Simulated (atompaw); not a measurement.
## Pseudopotential generation for Bi: PAW (atompaw), PBEsol, scalar-relativistic.

Bi (Z = 83), PAW, made with atompaw 4.2.0.5 (PBEsol, scalar-relativistic). Core [Xe] 4f14 5d10, reference 6s2 6p2.5 (charge +0.5). Waves: 6s (bound): rc 1.70 bohr; 6s channel at -0.95 Ry: rc 2.20 bohr; 6p (bound): rc 2.20 bohr; 6p channel at -0.05 Ry: rc 2.20 bohr; 6d channel at 0.05 Ry: rc 2.20 bohr; 6d channel at 2.05 Ry: rc 2.20 bohr. Local part: vpsmatchnc scheme with l = 3 at 0 Ry, radius 2.00 bohr. Core correction: smooth core density matched at 1.25 bohr. Augmentation charge: sinc compensation charge, radius 1.65 bohr; PAW radius 2.20 bohr; waves and projectors: modrrkj vanderbiltortho.

All-electron outer shells of the reference configuration (PBEsol, scalar-relativistic, ld1.x):

| shell | level (eV) | outermost node (bohr) | outermost maximum (bohr) |
| --- | --- | --- | --- |
| 5d | -30.94 | 0.51 | 1.03 |
| 6s | -18.22 | 0.98 | 1.86 |
| 6p | -7.91 | 1.14 | 2.41 |

Task: Does the generator finish with these settings?

Result: No. atompaw 4.2.0.5 stopped with "atompaw: The overlap operator has at least one negative eigenvalue!": the overlap operator built from these waves and projectors is not positive definite.

Cost: the atompaw run behind this lasted 7.9 s of wall time on one thread (processor not recorded).
